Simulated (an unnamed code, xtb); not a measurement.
One start relaxed at several levels (xtb for GFN2-xTB, else the unnamed code in def2-TZVP; the unnamed code runs restricted): C2H8F2Si2 (intended: SMILES F[SiH2]CC[SiH2]F), all coordinates scaled by 1.40.

```xyz
14

F      1.6472     3.3705    -1.2223
Si    -0.4831     2.5776    -0.5843
C     -0.7659     0.0767    -1.3541
C      0.7808    -1.2055    -0.6027
Si     0.4727    -1.7930     1.9444
F     -1.6553    -2.7562     2.2869
H     -0.6903     2.7210     1.4578
H     -1.9348     3.7274    -1.4827
H     -0.7118     0.0647    -2.9076
H     -2.1665    -0.4433    -0.9229
H      0.7447    -2.5446    -1.3912
H      2.1798    -0.5626    -0.8208
H      0.6556    -0.0957     3.0930
H      1.9269    -3.1367     2.5065
```
Charge 0, spin multiplicity 1.

Bonds are judged by distance (1.2 times the sum of covalent radii, 1.32 for bridging hydrogen, 1.5 where pieces are held stiffly; atoms across a flat four-ring of two O, N, S or halogen bridges, and doubly bridged s-block atoms, are not joined).

| level | first stationary point | lowering from it (kcal/mol) | final structure | point group | C–C bonds (Å) | C–Si bonds (Å) | F–Si bonds (Å) | lowest mode (cm⁻¹) | rough cost (core-s, shared machine) |
|---|---|---|---|---|---|---|---|---|---|
| GFN2-xTB | minimum | 0.0 | same bonds | C2 | 1.535 | 1.897 | 1.616 | 26 | - |
| PBE | minimum | 0.0 | same bonds | C2 | 1.546 | 1.877 | 1.626 | 25 | 400 |
| PBE0 | minimum | 0.0 | same bonds | C2 | ___ | ___ | ___ | 25 | 800 |

Estimate the withheld PBE0 entries.


- PBE0, C–C bonds (Å): 1.536
- PBE0, C–Si bonds (Å): 1.864
- PBE0, F–Si bonds (Å): 1.606
